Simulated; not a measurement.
Harmonic frequencies (cm⁻¹) at PBE0-D4/def2-TZVP from the program: 248, 413, 444, 512, 670, 716, 1018, 1074, 1162, 1355, 1994, 3092.

Q: Which molecule is it?
A. `[F][Al]1[CH2][O]1`
B. `F[CH]1[O][AlH]1`
C. `O=[CH][AlH][F]`
D. `B[SiH2]Br`

A: B.

Wall times of runs on species here: PBE0-D4/def2-TZVP vibrational analysis (4 runs), 45 to 86 s each. They ran on 2 threads of Arm Neoverse V1 or Arm Neoverse V2. Shared hosts; development build.
